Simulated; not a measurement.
**Molecular dynamics of BClF$_{2}$H$_{2}$O**

Input:

```yaml
crystal:
  periodic: [false, false, false]
  atoms:
    - { symbol: B, position_ang: [0.128987, -0.313707, -0.051523] }
    - { symbol: F, position_ang: [0.094851, 0.136374, 1.500571] }
    - { symbol: Cl, position_ang: [1.546033, 0.401463, -0.861414] }
    - { symbol: F, position_ang: [-1.070076, -0.092925, -0.568467] }
    - { symbol: O, position_ang: [0.296692, -1.686257, 0.479098] }
    - { symbol: H, position_ang: [-0.39729, -2.289973, 0.246684] }
    - { symbol: H, position_ang: [0.182704, -0.978076, 1.481253] }
basis:
  gaussian: { orbitals: def2-SVP }
hamiltonian:
  xc: hf
md:
  timestep: 0.5
  n_steps: 200
  ensemble: nve
  temperature: 300.0
  initial_velocities: maxwell_boltzmann
  seed: 7811
```

Run as:

```bash
$ dft run input.yaml --threads 1 --pin off --max-ram 2048MiB --backend cpu --events-out ev --progress --plain --runs-dir out
```

It starts at the highest image of a converged band. Of that band: Neighbouring images differ by up to 1.3 eV, so the band resolves the path poorly. A vibrational analysis at the climbing image gives one clearly imaginary mode, 1606i cm⁻¹: a first-order saddle point.

Output, in part (one step line in 7, the closing report, with atoms numbered from 0):

```
md step     0: t =     0.00 fs  T =   300.0 K  F+E_penalty+E_count = -20648.74174764 eV  E_kin = 0.193890 eV  conserved = -20648.54785764 eV  (36 SCF iters)
md step     7: t =     3.50 fs  T =   236.3 K  F+E_penalty+E_count = -20648.70034443 eV  E_kin = 0.152735 eV  conserved = -20648.54760937 eV  (37 SCF iters)
md step    14: t =     7.00 fs  T =   170.1 K  F+E_penalty+E_count = -20648.65724046 eV  E_kin = 0.109907 eV  conserved = -20648.54733313 eV  (38 SCF iters)
md step    21: t =    10.50 fs  T =   263.0 K  F+E_penalty+E_count = -20648.71713916 eV  E_kin = 0.169980 eV  conserved = -20648.54715925 eV  (37 SCF iters)
md step    28: t =    14.00 fs  T =   544.2 K  F+E_penalty+E_count = -20648.89899733 eV  E_kin = 0.351721 eV  conserved = -20648.54727630 eV  (37 SCF iters)
md step    35: t =    17.50 fs  T =   857.1 K  F+E_penalty+E_count = -20649.10145182 eV  E_kin = 0.553932 eV  conserved = -20648.54751970 eV  (35 SCF iters)
md step    42: t =    21.00 fs  T =  1076.2 K  F+E_penalty+E_count = -20649.24323537 eV  E_kin = 0.695577 eV  conserved = -20648.54765885 eV  (35 SCF iters)
md step    49: t =    24.50 fs  T =  1233.1 K  F+E_penalty+E_count = -20649.34459007 eV  E_kin = 0.796923 eV  conserved = -20648.54766738 eV  (37 SCF iters)
md step    56: t =    28.00 fs  T =  1389.6 K  F+E_penalty+E_count = -20649.44598840 eV  E_kin = 0.898116 eV  conserved = -20648.54787225 eV  (36 SCF iters)
md step    63: t =    31.50 fs  T =  1427.2 K  F+E_penalty+E_count = -20649.47017751 eV  E_kin = 0.922430 eV  conserved = -20648.54774784 eV  (36 SCF iters)
md step    70: t =    35.00 fs  T =  1430.7 K  F+E_penalty+E_count = -20649.47210000 eV  E_kin = 0.924676 eV  conserved = -20648.54742431 eV  (36 SCF iters)
md step    77: t =    38.50 fs  T =  1513.6 K  F+E_penalty+E_count = -20649.52557780 eV  E_kin = 0.978268 eV  conserved = -20648.54730968 eV  (38 SCF iters)
md step    84: t =    42.00 fs  T =  1663.5 K  F+E_penalty+E_count = -20649.62236986 eV  E_kin = 1.075102 eV  conserved = -20648.54726809 eV  (36 SCF iters)
md step    91: t =    45.50 fs  T =  1833.7 K  F+E_penalty+E_count = -20649.73236021 eV  E_kin = 1.185100 eV  conserved = -20648.54725987 eV  (38 SCF iters)
md step    98: t =    49.00 fs  T =  1989.4 K  F+E_penalty+E_count = -20649.83329049 eV  E_kin = 1.285774 eV  conserved = -20648.54751680 eV  (37 SCF iters)
md step   105: t =    52.50 fs  T =  2111.3 K  F+E_penalty+E_count = -20649.91247393 eV  E_kin = 1.364540 eV  conserved = -20648.54793347 eV  (37 SCF iters)
md step   112: t =    56.00 fs  T =  2002.8 K  F+E_penalty+E_count = -20649.84230862 eV  E_kin = 1.294429 eV  conserved = -20648.54787964 eV  (36 SCF iters)
md step   119: t =    59.50 fs  T =  1798.5 K  F+E_penalty+E_count = -20649.71007611 eV  E_kin = 1.162344 eV  conserved = -20648.54773164 eV  (37 SCF iters)
md step   126: t =    63.00 fs  T =  1680.8 K  F+E_penalty+E_count = -20649.63379085 eV  E_kin = 1.086270 eV  conserved = -20648.54752078 eV  (38 SCF iters)
md step   133: t =    66.50 fs  T =  1693.8 K  F+E_penalty+E_count = -20649.64210586 eV  E_kin = 1.094724 eV  conserved = -20648.54738179 eV  (37 SCF iters)
md step   140: t =    70.00 fs  T =  1783.4 K  F+E_penalty+E_count = -20649.69995173 eV  E_kin = 1.152594 eV  conserved = -20648.54735821 eV  (36 SCF iters)
md step   147: t =    73.50 fs  T =  1797.8 K  F+E_penalty+E_count = -20649.70934982 eV  E_kin = 1.161912 eV  conserved = -20648.54743832 eV  (38 SCF iters)
md step   154: t =    77.00 fs  T =  1742.1 K  F+E_penalty+E_count = -20649.67331428 eV  E_kin = 1.125906 eV  conserved = -20648.54740804 eV  (38 SCF iters)
md step   161: t =    80.50 fs  T =  1727.1 K  F+E_penalty+E_count = -20649.66382310 eV  E_kin = 1.116236 eV  conserved = -20648.54758738 eV  (37 SCF iters)
md step   168: t =    84.00 fs  T =  1755.9 K  F+E_penalty+E_count = -20649.68257976 eV  E_kin = 1.134843 eV  conserved = -20648.54773642 eV  (38 SCF iters)
md step   175: t =    87.50 fs  T =  1772.5 K  F+E_penalty+E_count = -20649.69327544 eV  E_kin = 1.145536 eV  conserved = -20648.54773968 eV  (36 SCF iters)
md step   182: t =    91.00 fs  T =  1767.4 K  F+E_penalty+E_count = -20649.68980341 eV  E_kin = 1.142274 eV  conserved = -20648.54752941 eV  (36 SCF iters)
md step   189: t =    94.50 fs  T =  1829.2 K  F+E_penalty+E_count = -20649.72954553 eV  E_kin = 1.182197 eV  conserved = -20648.54734848 eV  (38 SCF iters)
md step   196: t =    98.00 fs  T =  1850.1 K  F+E_penalty+E_count = -20649.74314422 eV  E_kin = 1.195730 eV  conserved = -20648.54741403 eV  (38 SCF iters)
md step   200: t =   100.00 fs  T =  1844.3 K  F+E_penalty+E_count = -20649.73991316 eV  E_kin = 1.191961 eV  conserved = -20648.54795182 eV  (37 SCF iters)
Total energy: -20649.73991316 eV, -758.8639449121 hartree
Atom 0 at     0.162268    -0.838882    -0.718639 Å, force     0.535893    -1.926748     0.281476 eV/Å
Atom 1 at     0.070381     1.323450     2.967995 Å, force     0.147003     0.134026    -0.420975 eV/Å
Atom 2 at     1.515187     0.243543    -0.838962 Å, force     0.394046     0.460445     0.146624 eV/Å
Atom 3 at    -1.047589    -0.396168    -0.736846 Å, force    -1.120479     0.953959    -0.174201 eV/Å
Atom 4 at     0.333171    -2.176703    -0.627768 Å, force     0.171621     0.780145    -0.640225 eV/Å
Atom 5 at    -0.414727    -2.617486    -1.010758 Å, force    -0.000959    -0.253192     0.446879 eV/Å
Atom 6 at     0.386439     1.661586     2.187661 Å, force    -0.127126    -0.148636     0.360422 eV/Å
Dipole moment:    -0.117890    -0.102804    -0.501561 e Å
```

The run went to its last step. The conserved energy stayed within 0.11 meV per atom of its start (net change -0.013 meV per atom), so the integration is sound. The kinetic energy rose, since the run started high on the potential surface and went downhill. It ends in pieces (BClFHO + FH), so much of that is their flight and rotation, not heat. A run of 0.1 ps of so small a system gives no equilibrium averages. The orbitals stay closed-shell, which can raise the energy where a bond breaks towards radicals; this wasn't checked here.

Between its relaxed ends the band would form F2–H7 and break B1–F2, O5–H7. These pairs go: F2–H7 1.12 → 0.91 Å, B1–F2 1.62 → 4.27 Å, O5–H7 1.23 → 4.76 Å. In the last frame they stand as after the step (other bonds may differ from the relaxed reactants and products). It ends as BClFHO + FH. Pairs count as bonded within 1.25 times the sum of covalent radii (0.12 Å more for H–H).

Last frame:

```xyz
7
Properties=species:S:1:pos:R:3
B 0.162 -0.839 -0.719
F 0.070 1.323 2.968
Cl 1.515 0.243 -0.839
F -1.048 -0.396 -0.737
O 0.333 -2.177 -0.628
H -0.415 -2.618 -1.011
H 0.386 1.662 2.188
```

Run time: 3.6 min on 1 thread of Arm Neoverse V2 (shared host), peak memory 0.14 GiB.
